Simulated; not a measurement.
Consider the isomerisation: `COCC(F)(F)F` → `OC(F)(CF)CF`.

Computed with an electronic-structure code on PBE0-D4/def2-TZVP structures; ΔE is electronic, products minus reactants. CCSD(T)/CBS adds triple-zeta CCSD(T) − MP2 to the extrapolated MP2 energy (def2 sets, frozen cores). DFT in def2-TZVPP. HSE06 is defined as in plane-wave codes. Each species was taken in one conformer, which may not be the lowest.

```csv
level,ΔE (kJ/mol)
revPBE-D4,-2.3
HSE06-D4,-0.7
ωB97M-V,-3.7
B2PLYP,-3.0
CAM-B3LYP,-2.2
LC-ωPBE,-4.0
SCS-MP2/def2-TZVPP,-4.5
MP2/CBS(def2),-9.6
```

**Question.** What does CCSD(T)/CBS give? (An estimate is asked.)

**Answer.** The program gave: -8.5 kJ/mol. The listed levels differ from it by 6.2, 7.8, 4.8, 5.5, 6.3, 4.5, 4.0, -1.1 kJ/mol.

Largest T1 diagnostic among the species: 0.011.

Leaving LDA and LC-ωPBE aside and taking each functional with its dispersion term where it has one, the values, not all of them listed here, spread over 5.6 kJ/mol, from BLYP-D4 to B97M-V. At CCSD(T), def2-SVP lies +17.6 kJ/mol from the extrapolated value and def2-TZVPP +4.8 kJ/mol.

CCSD(T)/CBS has its own doubt, a few kJ/mol and more with outer-core shells, so smaller differences from it don't rank the levels.

Wall-clock times of runs on species here (12 atoms): revPBE-D4/def2-TZVPP single point (2 runs), 2.1 s each; LC-wPBE/def2-TZVPP single point (2 runs), 2.6 to 2.7 s each; CCSD(T)/def2-SVP single point (2 runs), 15 s each; CCSD(T)/def2-TZVPP single point (2 runs), 8.4 min each. They ran on 4 threads of Arm Neoverse V2. The hosts were shared, so the times are rough. The program was a development build.
